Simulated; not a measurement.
Reactions of `CC1=C(N)C1`.

Computed with an electronic-structure code on PBE0-D4/def2-TZVP structures; ΔE is electronic, products minus reactants. CCSD(T)/CBS adds triple-zeta CCSD(T) − MP2 to the extrapolated MP2 energy (def2 sets, frozen cores). This one scheme is used for every species. Functionals use def2-TZVPP. def2 core potentials past Kr. For Zr outer-core shells are correlated without core-valence functions, which leaves a few kJ/mol of doubt a bond. One conformer a species, not always the lowest.

```
                                                                            reaction  r2SCAN-D4 (kJ/mol)  MP2/CBS(def2) (kJ/mol)  CCSD(T)/CBS(def2) (kJ/mol)
`CC1=C(N)C1` + `[NH2][Zr]([Cl])([Cl])[Cl]` → `C[NH][Zr]([Cl])([Cl])[Cl]` + `NC1=CC1`                  48                      48                          46
                                                           `CC1=C(N)C1` → `C1=NCCC1`                -163                    -168                        -179
                                             `CC1=C(N)C1` + H₂O → `NC1=C(O)C1` + CH₄                  45                      64                          57
                                                           `CC1=C(N)C1` → `CC(C)C#N`                -186                    -210                        -214
```

Largest T1 diagnostic: 0.015, for `[NH2][Zr]([Cl])([Cl])[Cl]`.

Wall-clock times of runs on species here: PBE0-D4/def2-TZVP vibrational analysis (9 runs), 0.8 s to 5.7 min each. They ran on 2 to 4 threads of various AMD EPYC, Arm Neoverse and Intel Xeon processors (where recorded), plus one NVIDIA H100 GPU for one of the runs. Some shared hosts and GPUs; development build.
